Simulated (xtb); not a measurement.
Input for xtb:
```
$ xtb mol.xyz --gfn 2 --uhf 1 --opt vtight --json

# file mol.xyz
2

Ge     0.07129559    -0.01609630    -0.91426599
F     -0.01566902     0.04433405     0.87058970
```

### Question
What does this run give for the total energy at the end of the optimisation, dipole moment?

### Answer

The total energy at the end of the optimisation is -6.6753 Eh. The dipole moment is 3.12 D.
